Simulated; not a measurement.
`[OH][Zr]([F])([F])[F]` + tert-butylamine → `CC(C)(C)[NH][Zr]([F])([F])[F]` + H₂O  (ligand exchange at a Zr–O bond)

Isolated molecules relaxed with PBE0-D4/def2-TZVP; ΔE leaves out vibrations. CBS: MP2 limit from def2 TZ/QZ plus the TZ coupled-cluster correction, frozen cores. This one scheme is used for every species. Functionals use def2-TZVPP. Elements past krypton have def2 core potentials. For Zr outer-core shells are correlated without core-valence functions, which leaves a few kJ/mol of doubt a bond. Each species was taken in one conformer, which may not be the lowest.

| level | ΔE (kcal/mol) |
| --- | --- |
| PBE-D4 | 13.3 |
| HF/def2-TZVPP | 19.9 |

(1) What does CCSD(T)/CBS give? (An estimate is asked.)

Largest T1 diagnostic among the species: 0.017.

Answers

(1) The calculation gave: +12.6 kcal/mol. The listed levels differ from it by 0.7, 7.3 kcal/mol.

At CCSD(T), def2-SVP lies +2.2 kcal/mol from the extrapolated value and def2-TZVPP −0.2 kcal/mol. In def2-TZVPP, CCSD(T) changes the Hartree–Fock value by −7.5 kcal/mol (the triples alone add −1.1 kcal/mol) and MP2 changes it by −8.0 kcal/mol. The D4 term adds −3.3 kcal/mol with B3LYP and −2.0 kcal/mol with PBE0; it sums over pairs of atoms, weighted by their polarisabilities, and B3LYP, whose exchange is more repulsive, gets the larger term.

B3LYP here is the variant with VWN-RPA as its local correlation; programs differ in this.

CCSD(T)/CBS has its own doubt, a few kJ/mol and more with outer-core shells, so smaller differences from it don't rank the levels.

Wall-clock times of runs on species here (3 to 19 atoms): PBE-D4/def2-TZVPP single point (4 runs), 0.25 to 13 s each on 2 to 5 threads, plus one NVIDIA H100 GPU for one of the runs; CCSD(T)/def2-TZVPP single point (4 runs), 0.3 s to 10 min each on 2 to 5 threads, plus one NVIDIA H100 GPU for one of the runs. They ran on AMD EPYC 7R13 or Arm Neoverse V1 (where recorded). Some hosts and some GPUs were shared, so the times are rough. The program was a development build.
